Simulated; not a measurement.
Which isomer of CH5B2Br gives these data?

These gas-phase data were calculated for one isomer of CH5B2Br at PBE-D3(BJ)/def2-SVP (harmonic, unscaled wavenumbers; equilibrium rotational constants with average atomic masses):

```
rotational constants            : 14.48, 1.855, 1.739 GHz
all wavenumbers above 1500 cm⁻¹ : 3084, 3029, 2936, 2561, 2474
```

Candidates:

(1) `CBBBr`, a singlet
(2) `BCBBr`, a singlet

Problem. Which candidate do the data belong to?

Solution. Candidate (1). 2 modes lie between 2350 and 2900 cm⁻¹, one for each B–H bond, while (2) has 3.

The same quantities for all candidates:

```tsv
	rotational constants (GHz)	wavenumbers above 1500 cm⁻¹	E above the lowest, PBE-D3(BJ)/def2-SVP (kcal/mol)
(1)	14.48, 1.855, 1.739	3084, 3029, 2936, 2561, 2474	6.1
(2)	17.21, 1.906, 1.873	3089, 2944, 2603, 2589, 2509	0.0
```

Each candidate is one conformer. Programs: an electronic-structure code.

Time and hardware: 4 timed runs behind this (inputs of 9 atoms) took 21 to 52 s of wall time each, on 2 threads of Arm Neoverse V1. The hosts were shared, so the times are rough. The program was a development build.
